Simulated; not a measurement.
Rn12+, configuration [Xe] 4f14 5d6.

All-electron calculation, scalar-relativistic Kohn-Sham, exchange-only LDA, spin-polarised, spherical densities, point nucleus; open shells are filled with parallel spins first (spin-orbit coupling, left out, can overturn this in heavy ions). Program: a radial shooting solver on a logarithmic mesh with Libxc functionals.

Energy parts (eV):
part                   energy
total              -639283.31
kinetic             733867.69
electron-nucleus  -1590014.35
Hartree             227516.29
exchange            -10652.94

Orbitals (lengths in bohr, moments of r in powers of bohr; r(90%) holds 90 % of the orbital's charge):
| orbital | occ. | eigenvalue (eV) | r(90%) | <r^4> | <r^2> | <1/r> |
|---|---|---|---|---|---|---|
| 1s up | 1 | -98784.16 | 0.0277 | 2.782e-07 | 0.0003151 | 109.4 |
| 1s down | 1 | -98784.13 | 0.0277 | 2.781e-07 | 0.0003151 | 109.4 |
| 2s up | 1 | -18158.75 | 0.0985 | 0.00003933 | 0.004752 | 25.73 |
| 2s down | 1 | -18158.05 | 0.0985 | 0.00003933 | 0.004752 | 25.73 |
| 2p up | 3 | -15428.78 | 0.0948 | 0.00003378 | 0.004120 | 22.17 |
| 2p down | 3 | -15428.18 | 0.0948 | 0.00003378 | 0.004120 | 22.18 |
| 3s up | 1 | -4607.120 | 0.240 | 0.001400 | 0.03049 | 9.520 |
| 3s down | 1 | -4606.730 | 0.240 | 0.001400 | 0.03048 | 9.520 |
| 3p up | 3 | -3835.604 | 0.248 | 0.001600 | 0.03198 | 8.503 |
| 3p down | 3 | -3835.194 | 0.248 | 0.001600 | 0.03198 | 8.503 |
| 3d up | 5 | -3097.344 | 0.233 | 0.001228 | 0.02651 | 7.949 |
| 3d down | 5 | -3096.781 | 0.233 | 0.001228 | 0.02651 | 7.949 |
| 4s up | 1 | -1251.500 | 0.510 | 0.02950 | 0.1434 | 4.130 |
| 4s down | 1 | -1250.758 | 0.510 | 0.02948 | 0.1433 | 4.130 |
| 4p up | 3 | -998.6694 | 0.552 | 0.04003 | 0.1653 | 3.683 |
| 4p down | 3 | -997.9132 | 0.551 | 0.03994 | 0.1651 | 3.684 |
| 4d up | 5 | -721.5184 | 0.591 | 0.05183 | 0.1826 | 3.323 |
| 4d down | 5 | -720.6302 | 0.590 | 0.05156 | 0.1823 | 3.325 |
| 4f up | 7 | -419.1622 | 0.634 | 0.06897 | 0.1936 | 2.963 |
| 4f down | 7 | -418.1402 | 0.632 | 0.06790 | 0.1924 | 2.968 |
| 5s up | 1 | -398.2195 | 1.06 | 0.5617 | 0.6346 | 1.831 |
| 5s down | 1 | -394.2989 | 1.06 | 0.5555 | 0.6307 | 1.840 |
| 5p up | 3 | -321.2457 | 1.19 | 0.8767 | 0.7889 | 1.605 |
| 5p down | 3 | -316.7824 | 1.19 | 0.8708 | 0.7852 | 1.612 |
| 5d up | 5 | -233.2409 | 1.40 | 1.630 | 1.062 | 1.352 |
| 5d down | 1 | -228.4700 | 1.40 | 1.641 | 1.063 | 1.354 |

The highest occupied level is 5d down at -228.47 eV. Spin moment in Bohr magnetons: 4. For comparison, the ionisation energy in NIST's Atomic Spectra Database is 240 eV (theoretical). In exact Kohn-Sham theory the highest level is minus the ionisation energy, but local and semilocal functionals leave it too shallow, through self-interaction and a potential that decays too fast; potentials with the right tail come closer. The density falls to 0.001 e/bohr^3 at r = 2.19 bohr.

Time and hardware: the calculation behind this needed 0.31 s of wall time on one thread (processor not recorded).
